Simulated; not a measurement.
Reactions of CH₄Ge (`[CH3][GeH]`).

Computed with an electronic-structure code on PBE0-D4/def2-TZVP structures; ΔE is electronic, products minus reactants. CCSD(T)/CBS is the MP2 limit (def2-TZVPP, def2-QZVPP) plus CCSD(T) − MP2 in def2-TZVPP, frozen cores. This one scheme is used for every species. DFT in def2-TZVPP. def2 core potentials past Kr. For Ag, Br, Ga, Ge, In, Sn outer-core shells are correlated without core-valence functions, which leaves a few kJ/mol of doubt a bond. Scalar relativity is left out up to krypton. Each species was taken in one conformer, which may not be the lowest.

```json
{"reaction": "`[CH3][GeH]` + H–F → `[F][GeH]` + CH₄", "CCSD(T)/CBS(def2) (kcal/mol)": "-28.0"}
{"reaction": "`[CH3][GeH]` + `[Br][Ag]` → `[CH3][Ge][Br]` + `[AgH]`", "CCSD(T)/CBS(def2) (kcal/mol)": "-2.3"}
{"reaction": "`[CH3][GeH]` + `[OH][SnH]1[CH2][S]1` → `[CH3][Ge][OH]` + `[CH2]1[S][SnH2]1`", "CCSD(T)/CBS(def2) (kcal/mol)": "?"}
{"reaction": "`[CH3][GeH]` + `[OH][In]([OH])[Cl]` → `[CH3][Ge][Cl]` + `[OH][InH][OH]`", "CCSD(T)/CBS(def2) (kcal/mol)": "?"}
{"reaction": "`[CH3][GeH]` + `NB(O)O` → `COB(N)O` + `[GeH2]`", "CCSD(T)/CBS(def2) (kcal/mol)": "21.1"}
{"reaction": "`[CH3][GeH]` + `C[CH2][GaH][NH2]` → `C[CH2][GeH]` + `[CH3][GaH][NH2]`", "CCSD(T)/CBS(def2) (kcal/mol)": "-0.7"}
{"reaction": "`[CH3][GeH]` + `CN(C)BF` → `[CH3][Ge][F]` + `BN(C)C`", "CCSD(T)/CBS(def2) (kcal/mol)": "1.5"}
{"reaction": "`[CH3][GeH]` + `[SiH3]Br` → `C[SiH2]Br` + `[GeH2]`", "CCSD(T)/CBS(def2) (kcal/mol)": "?"}
{"reaction": "`[CH3][GeH]` + `NC[CH2][GeH3]` → `[CH3][Ge][NH2]` + `C[CH2][GeH3]`", "CCSD(T)/CBS(def2) (kcal/mol)": "-38.5"}
```

Task: Fill in the missing values. (Estimate.)

Result: Computed: `[CH3][GeH]` + `[OH][SnH]1[CH2][S]1` → `[CH3][Ge][OH]` + `[CH2]1[S][SnH2]1`: -19.2 kcal/mol; `[CH3][GeH]` + `[OH][In]([OH])[Cl]` → `[CH3][Ge][Cl]` + `[OH][InH][OH]`: -8.2 kcal/mol; `[CH3][GeH]` + `[SiH3]Br` → `C[SiH2]Br` + `[GeH2]`: -3.4 kcal/mol.

Largest T1 diagnostic: 0.026, for `[AgH]`, so its coupled-cluster energy is less sure.

Wall-clock times of runs on species here (2 to 13 atoms): PBE0-D4/def2-TZVPP single point (27 runs), 0.15 to 6 s each on 2 to 4 threads; PBE0-D4/def2-TZVP relaxation (27 runs), 0.76 to 69 s each on 2 to 4 threads; CCSD(T)/def2-TZVPP single point (27 runs), 0.25 s to 3.8 min each on 2 to 4 threads, plus one NVIDIA H100 GPU for 5 of the runs; PBE0-D4/def2-TZVP vibrational analysis (25 runs), 1.2 s to 5 min each on 2 to 4 threads. They ran on various AMD EPYC, Arm Neoverse and Intel Xeon processors (where recorded). Some hosts and some GPUs were shared, and the program was a development build.
